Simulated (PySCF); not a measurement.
CH$_{3}$Cl$_{3}$Sn, charge +1, doublet, at a GFN2-xTB geometry (such geometries of metal compounds can be far from the true shape) (a state made from the parent by changing its charge; the spin is typed, not shown lowest) (all electrons, no relativity).

The PySCF input:
```python
from pyscf import gto, scf, dft

mol = gto.M(
    atom='''
C    -2.428949   -0.349516    0.105120
Sn   -0.112564   -0.016198    0.004872
Cl    0.696933   -1.410273   -1.669274
Cl    0.224163    2.228412   -0.494969
Cl    0.740126   -0.579096    2.092349
H    -2.522982   -1.394042    0.382094
H    -2.753346    0.352361    0.865862
H    -2.762509   -0.115074   -0.900050
''',
    basis='sto-3g',
    charge=1,
    spin=1,
    verbose=4,
)

mf = dft.UKS(mol)
mf.xc = 'revpbe'
mf.grids.atom_grid = (99, 590)
mf.grids.prune = None
mf.kernel()
```

Problem. Predict the number of basis functions from REVPBE/STO-3G (PySCF).

Solution. 62

Problem. What Mulliken (on the basis functions themselves) charges in atom order does REVPBE/STO-3G give?

Solution. C1 -0.28, Sn2 1.18, Cl3 -0.12, Cl4 -0.12, Cl5 -0.12, H6 0.15, H7 0.15, H8 0.15

Problem. Predict the total energy from REVPBE/STO-3G.

Solution. -7369.6122 Eh

Problem. Estimate the HOMO energy that REVPBE/STO-3G returns for this input.

Solution. -11.72 eV

Problem. Give the nuclear repulsion energy at the level REVPBE/STO-3G.

Solution. 868.7089 Eh

Problem. Estimate the <S^2> that REVPBE/STO-3G returns for this input.

Solution. 0.753

These values belong to the state on which the SCF converged, which isn't shown to be the lowest.
